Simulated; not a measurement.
Stepwise reaction of `[CH3][Y]([OH])[OH]` with hydrogen fluoride, as a gas-phase model of exchange steps in deposition or etching. ΔE in kJ/mol.

Computed with an electronic-structure code on PBE0-D4/def2-TZVP structures; ΔE is electronic, products minus reactants. CCSD(T)/CBS adds triple-zeta CCSD(T) − MP2 to the extrapolated MP2 energy (def2 sets, frozen cores). This one scheme is used for every species. DFT in def2-TZVPP. B3LYP here is the variant with VWN-RPA as its local correlation; programs differ in this. def2 core potentials past Kr. For Y outer-core shells are correlated without core-valence functions, which leaves a few kJ/mol of doubt a bond. Each species was taken in one conformer, which may not be the lowest.

```tsv
step	reaction	PBE-D4	B3LYP-D4	ωB97M-V	CCSD(T)/CBS
1	`[CH3][Y]([OH])[OH]` + H–F → `[CH3][Y]([OH])[F]` + H₂O	-61.7	-60.1	-57.8	-54.4
2	`[CH3][Y]([OH])[F]` + H–F → `[CH3][Y]([F])[F]` + H₂O	-59.7	-57.8	-55.6	-52.4
```

(1) By hand: ΔE of the 2 steps together at CCSD(T)/CBS.

## Answers

(1) (-54.4) + (-52.4) = -106.8 kJ/mol, or -53.4 kJ/mol a step.

In ΔE the steps differ by no more than 2.0 kJ/mol. All are downhill at CCSD(T)/CBS. PBE-D4 differs from CCSD(T)/CBS by -7.3 to -7.3 kJ/mol a step. Isolated molecules leave out the surface, adducts and barriers. Largest T1 diagnostic: 0.015.

Wall times of runs on species here (2 to 9 atoms): PBE-D4/def2-TZVPP single point (5 runs), 0.2 to 2.8 s each; B3LYP-D4/def2-TZVPP single point (5 runs), 0.25 to 4.1 s each; PBE0-D4/def2-TZVP relaxation (5 runs), 0.76 to 35 s each; CCSD(T)/def2-TZVPP single point (5 runs), 0.25 s to 2.2 min each. They ran on 2 to 4 threads of Arm Neoverse V1 (where recorded). Some hosts were shared with other jobs. The program was a development build.
